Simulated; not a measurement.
Geometry (Å), basis def2-TZVPD:
```xyz
3

Pb    -0.00119     0.00638     0.63747
Cl     0.89091     1.01632    -1.54609
Cl    -0.88516    -1.04710    -1.52875
```

Output of a run of the program:

```
WARN dft: RAYON_NUM_THREADS=1 ignored (pool sized by the plan → 1); use --threads N
Functional definition: B2GP-PLYP
integrals: 0.19 GiB planned
1084 factors; integrals over basis functions are off by at most 7.7e-4 eV
mean field: 1.03 GiB planned
mean field evaluation 1: about -30251.6920 eV, gradient 3.5e1 eV
mean field evaluation 2: about -30251.7495 eV, gradient 3.4e1 eV
mean field evaluation 4: about -30261.5548 eV, gradient 8.8e0 eV
mean field evaluation 8: about -30262.0503 eV, gradient 3.4e-1 eV
mean field evaluation 16: about -30262.0602 eV, gradient 2.8e-3 eV
mean field evaluation 32: about -30259.8877 eV, gradient 2.6e-1 eV
mean field evaluation 64: about -30261.6966 eV, gradient 2.3e0 eV
mean field evaluation 96: about -30257.3151 eV, gradient 7.7e-1 eV
mean field -30262.06022106 eV, -1112.1102007630 hartree, gradient 7.1e-6 eV, S^2 0.767361; 8 other end points of the search recorded, 0 dependent functions left out
19 core orbitals not correlated
reference -30262.06034537 eV, -1112.1102053311 hartree; 9, 8 occupied and 120, 121 virtual orbitals, 1084 factors
second order -13.50632046 eV of doubles, -0.00000000 eV of singles
Total energy: -30266.92262073 eV, -1112.2888906550 hartree
```

Write an input that produces this run.

This is not unique; one that fits is 
Input:
```yaml
crystal:
  periodic: [false, false, false]
  atoms:
    - {symbol: Pb, position_ang: [-0.00119146, 0.00638157, 0.63746618]}
    - {symbol: Cl, position_ang: [0.89090641, 1.01631851, -1.54608692]}
    - {symbol: Cl, position_ang: [-0.88515935, -1.04710020, -1.52874995]}
basis:
  gaussian:
    orbitals: def2-TZVPD
hamiltonian:
  xc: {name: B2GP-PLYP}
total_charge: 1
magnetization: {spin_polarized: true, initial_magnetization: 1}
correlation: {electrons: outside_noble_gas}
```
